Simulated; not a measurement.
C2H6F3NSi (`CN(C)[Si](F)(F)F`). Charge 0, multiplicity 1.

| atom | x (Å) | y (Å) | z (Å) |
| --- | --- | --- | --- |
| C1 | -0.335 | 0.792 | 1.210 |
| N2 | 0.097 | 0.024 | 0.062 |
| C3 | 0.994 | 0.733 | -0.824 |
| Si4 | -0.604 | -1.437 | -0.353 |
| F5 | 0.399 | -2.295 | -1.214 |
| F6 | -1.925 | -1.346 | -1.217 |
| F7 | -1.010 | -2.234 | 0.946 |
| H8 | -0.977 | 0.193 | 1.858 |
| H9 | 0.531 | 1.112 | 1.800 |
| H10 | -0.891 | 1.689 | 0.910 |
| H11 | 1.891 | 1.052 | -0.282 |
| H12 | 0.520 | 1.626 | -1.250 |
| H13 | 1.313 | 0.091 | -1.647 |

(1) What are the harmonic wavenumbers in cm⁻¹ at PBE0-D4/def2-TZVP (finite differences of forces, unscaled)? (Estimate.)

(2) Is this a minimum?

(3) Give the ideal-gas thermochemistry at 298.15 K and 1 bar (rigid rotor, harmonic oscillator; point group Cs, symmetry number 1).

(4) And at 400, 500, 600, 800 and 1000 K?

## Answers

(1) The program gave: 33, 113, 172, 208, 211, 273, 285, 306, 377, 406, 412, 671, 888, 962, 993, 1054, 1102, 1123, 1175, 1235, 1360, 1450, 1475, 1478, 1484, 1503, 1529, 3009, 3013, 3059, 3067, 3135, 3136.

(2) Yes, all 33 modes are real.

(3) Zero-point energy 243.4 kJ/mol; H(298) − E = 268.9 kJ/mol; entropy 386.7 J/(mol·K), of which translation 169.5, rotation 117.5, vibration 99.7; G(298) − E = 153.6 kJ/mol. Modes under 100 cm⁻¹ are hindered rotations or soft bends, so the harmonic entropy is rough.

(4) 
| T (K) | H − E (kJ/mol) | S (J/mol/K) | G − E (kJ/mol) |
| --- | --- | --- | --- |
| 400 | 283.3 | 428.2 | 112.1 |
| 500 | 299.8 | 464.8 | 67.4 |
| 600 | 318.2 | 498.2 | 19.2 |
| 800 | 359.5 | 557.4 | -86.5 |
| 1000 | 405.4 | 608.6 | -203.2 |

Wall-clock times of runs on this molecule (13 atoms): PBE0-D4/def2-TZVP relaxation, 46 s; PBE0-D4/def2-TZVP vibrational analysis, 6.3 min. They ran on 4 threads of Arm Neoverse V1. The hosts were shared, and the program was a development build.
